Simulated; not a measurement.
Minus the highest occupied eigenvalue as an estimate of the ionisation energy, At40+ to At59+. The LB94 potential has the -1/r tail that LDA and GGA lack but no energy functional. All-electron calculation, scalar-relativistic Kohn-Sham, LB94 model potential, spin-polarised, spherical densities, finite nucleus; open shells are filled with parallel spins first (spin-orbit coupling, left out, can overturn this in heavy ions); Fermi nuclear charge, rms radius 5.5391 fm. Program: a radial shooting solver on a logarithmic mesh with Libxc functionals.

species,configuration,HOMO,-e(HOMO) (eV),<r> (bohr),"IE, NIST (eV)",kind
At40+,[Kr] 4d9,4d down,2023.2,0.358,2007,theory
At41+,[Kr] 4d8,4d down,2086.5,0.355,2071,theory
At42+,[Kr] 4d7,4d down,2150.5,0.353,2139,theory
At43+,[Kr] 4d6,4d down,2215.1,0.350,2203,theory
At44+,[Kr] 4d5,4d up,2289.3,0.349,2266,theory
At45+,[Kr] 4d4,4d up,2355.3,0.346,2373,theory
At46+,[Kr] 4d3,4d up,2421.9,0.344,2439,theory
At47+,[Kr] 4d2,4d up,2489.0,0.342,2510,theory
At48+,[Kr] 4d1,4d up,2556.8,0.339,2576,theory
At49+,[Kr],4p,2900.7,0.341,2841,theory
At50+,[Ar] 3d10 4s2 4p5,4p down,2968.9,0.339,2905,theory
At51+,[Ar] 3d10 4s2 4p4,4p down,3037.7,0.337,2977,theory
At52+,[Ar] 3d10 4s2 4p3,4p up,3112.8,0.336,3042,theory
At53+,[Ar] 3d10 4s2 4p2,4p up,3182.3,0.334,3312,theory
At54+,[Ar] 3d10 4s2 4p1,4p up,3252.4,0.332,3388,theory
At55+,[Ar] 3d10 4s2,4s,3606.4,0.320,3573,theory
At56+,[Ar] 3d10 4s1,4s up,3681.6,0.319,3649,semi-emp.
At57+,[Ar] 3d10,3d,6010.0,0.148,5976,theory
At58+,[Ar] 3d9,3d down,6163.3,0.147,6122,theory
At59+,[Ar] 3d8,3d down,6317.8,0.146,6279,theory

Reference values: NIST Atomic Spectra Database (exp. = measured, semi-emp. = semi-empirical, theory = theoretical value adopted there). Open shells are spherical and high-spin; term and fine-structure splittings are not resolved. Spin-orbit splitting is averaged out at the scalar-relativistic level.

Cost: 20 timed runs behind this took 0.12 to 0.18 s of wall time each (median 0.16 s), on one thread (processor not recorded).
